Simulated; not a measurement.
Correlation energies from several functionals, in hartree. Species: Fr+ [Rn]; Be [He] 2s2; Au+ [Xe] 4f14 5d10; Re [Xe] 4f14 5d5 6s2. All-electron calculation, non-relativistic Kohn-Sham, exchange-only B88, spin-polarised, spherical densities, point nucleus. Program: a radial shooting solver on a logarithmic mesh with Libxc functionals. Every spin shell is full or empty, so the densities are truly spherical. Functionals are evaluated on that one density, not self-consistently.

| functional | Fr+ | Be | Au+ | Re |
|---|---|---|---|---|
| PW92 | -9.0589 | -0.22383 | -8.1711 | -7.6632 |
| PZ | -9.0696 | -0.22356 | -8.1773 | -7.6630 |
| Wigner | -4.6563 | -0.18329 | -4.2338 | -3.9428 |
| PBE | -5.3591 | -0.084758 | -4.8127 | -4.4709 |
| PBEsol | -5.9919 | -0.10380 | -5.3844 | -5.0164 |
| LYP | -4.6943 | -0.094907 | -4.2617 | -3.9884 |
| AM05 | -8.5471 | -0.19594 | -7.6996 | -7.2115 |
| OP (B88) | -4.6076 | -0.099352 | -4.1826 | -3.8954 |
| revTPSS | -5.4013 | -0.091950 | -4.8501 | -4.5088 |
| SCAN | -5.3810 | -0.083086 | -4.8452 | -4.5347 |
| r2SCAN | -5.4017 | -0.083267 | -4.8582 | -4.5520 |

Run times: 4 timed runs behind this took 0.17 to 0.55 s of wall time each, on one thread (processor not recorded).
